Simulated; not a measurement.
Q: Fm2+, configuration [Rn] 5f12. Method: non-relativistic Kohn-Sham, PBE, spin-unpolarised, spherical densities, point nucleus; relativity is left out, which matters for an element this heavy; computed with a radial shooting solver on a logarithmic mesh with Libxc functionals. Some entries of the table are withheld. Estimate them.

| orbital | occ. | eigenvalue (eV) | <1/r> (bohr^-1) |
|---|---|---|---|
| 1s | 2 | -119463.2 | 99.44 |
| 2s | 2 | -21078.33 | 23.67 |
| 2p | 6 | (1) | 23.72 |
| 3s | 2 | -5461.465 | 9.390 |
| 3p | 6 | -5149.404 | 9.360 |
| 3d | 10 | (2) | (3) |
| 4s | 2 | (4) | 4.325 |
| 4p | 6 | -1292.740 | 4.254 |
| 4d | 10 | -1014.755 | (5) |
| 4f | 14 | -626.0223 | 3.910 |
| 5s | 2 | -321.7302 | 2.059 |
| 5p | 6 | -261.1688 | 1.970 |
| 5d | 10 | -153.5912 | 1.772 |
| 6s | 2 | -52.0432 | (6) |
| 6p | 6 | -35.7644 | 0.7430 |
| 5f | 12 | -26.8927 | 1.297 |

A: 
(1) 2p eigenvalue (eV): -20452.27
(2) 3d eigenvalue (eV): -4566.285
(3) 3d <1/r> (bohr^-1): 9.322
(4) 4s eigenvalue (eV): -1441.192
(5) 4d <1/r> (bohr^-1): 4.116
(6) 6s <1/r> (bohr^-1): 0.8461

Cost: the calculation behind this needed 0.14 s on one thread (processor not recorded).
